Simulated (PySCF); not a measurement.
Compound: C9H10.
Numbering: `[CH2:1]=[CH:2]/[CH:3]=[CH:4]/[C:5](=[CH2:6])[C:7]#[C:8][CH3:9]` (hydrogens: H10, H11 on C1; H12 on C2; H13 on C3; H14 on C4; H15, H16 on C6; H17, H18, H19 on C9)

The same species was optimised twice, with GFN2-xTB and with PBE0-D3(BJ)/def2-SVP (PySCF), and the same property calculations (PySCF, gas phase) were run on both structures.

```csv
coordinate,GFN2-xTB,PBE0-D3(BJ)/def2-SVP,change
C5–C7 (Å),1.421,1.434,+0.013
C7≡C8 (Å),1.202,1.215,+0.013
C4–C5 (Å),1.451,1.462,+0.011
C1=C2 (Å),1.331,1.342,+0.011
C5=C6 (Å),1.342,1.353,+0.011
C2–C3 (Å),1.439,1.447,+0.008
C3=C4 (Å),1.341,1.349,+0.008
C8–C9 (Å),1.445,1.452,+0.007
C4–C5–C6 (°),121.8,120.9,-0.9
C5–C7–C8 (°),179.7,179.0,-0.7
C3–C4–C5 (°),124.5,125.2,+0.7
C4–C5–C7 (°),118.0,118.5,+0.5
C1–C2–C3 (°),123.6,124.0,+0.4
C6–C5–C7 (°),120.2,120.7,+0.5
C7–C8–C9 (°),179.7,179.4,-0.3
C2–C3–C4 (°),123.7,123.8,+0.1
C1–C2–C3–C4 (°),180,180,0
C3–C4–C5–C6 (°),180,180,0
```

Rotational constants: A = 2072, B = 890.8, C = 625.5 MHz (GFN2-xTB) against A = 2037, B = 874.0, C = 613.9 MHz (PBE0-D3(BJ)/def2-SVP).

On the GFN2-xTB structure: HOMO (eV) -6.18 [PBE0/pcSseg-1]; LUMO (eV) -1.47 [PBE0/pcSseg-1]; dipole (D) 0.82 [PBE0/pcSseg-1]; GIAO shielding of C1 (ppm) 60.5 [PBE0/pcSseg-1]; GIAO shielding of C2 (ppm) 41.6 [PBE0/pcSseg-1]; GIAO shielding of C3 (ppm) 44.3 [PBE0/pcSseg-1]; GIAO shielding of C4 (ppm) 46.3 [PBE0/pcSseg-1]; GIAO shielding of C5 (ppm) 49.5 [PBE0/pcSseg-1]; GIAO shielding of C6 (ppm) 55.2 [PBE0/pcSseg-1]; GIAO shielding of C7 (ppm) 103.5 [PBE0/pcSseg-1]; GIAO shielding of C8 (ppm) 88.5 [PBE0/pcSseg-1].

Task: What do these properties become on the PBE0-D3(BJ)/def2-SVP structure?

Result: 
```tsv
property	level	on GFN2-xTB	on PBE0-D3(BJ)/def2-SVP	change
HOMO (eV)	PBE0/pcSseg-1	-6.18	-6.18	0.00
LUMO (eV)	PBE0/pcSseg-1	-1.47	-1.52	-0.05
dipole (D)	PBE0/pcSseg-1	0.82	0.83	+0.01
energy, GFN2-xTB geometry as zero (kcal/mol)	PBE0/pcSseg-1	0.0	-0.5	-0.5
GIAO shielding of C1 (ppm)	PBE0/pcSseg-1	60.5	57.4	-3.1
GIAO shielding of C2 (ppm)	PBE0/pcSseg-1	41.6	39.3	-2.3
GIAO shielding of C3 (ppm)	PBE0/pcSseg-1	44.3	43.3	-1.0
GIAO shielding of C4 (ppm)	PBE0/pcSseg-1	46.3	43.6	-2.7
GIAO shielding of C5 (ppm)	PBE0/pcSseg-1	49.5	46.7	-2.8
GIAO shielding of C6 (ppm)	PBE0/pcSseg-1	55.2	51.7	-3.5
GIAO shielding of C7 (ppm)	PBE0/pcSseg-1	103.5	102.6	-0.9
GIAO shielding of C8 (ppm)	PBE0/pcSseg-1	88.5	87.4	-1.1
```

The heavy atoms differ by 0.026 Å rms after alignment. Among bonds between heavy atoms C5–C7 and C7≡C8 change most and about equally (+0.013 Å). Changes are differences of the printed values. Neither structure is proved a minimum here.

The values belong to the conformer `[CH2:1]=[CH:2]/[CH:3]=[CH:4]/[C:5](=[CH2:6])[C:7]#[C:8][CH3:9]`: C1–C2–C3–C4 180°, C3–C4–C5–C6 180°.

Wall-clock times with 19 atoms in the input: PBE0/pcSseg-1 NMR shielding (2 runs), 60 to 64 s each; PBE0-D3(BJ)/def2-SVP geometry optimisation, 2 min. They ran on one thread of Arm Neoverse N1. This isn't a like-for-like benchmark. The hosts were shared, so the times are rough.
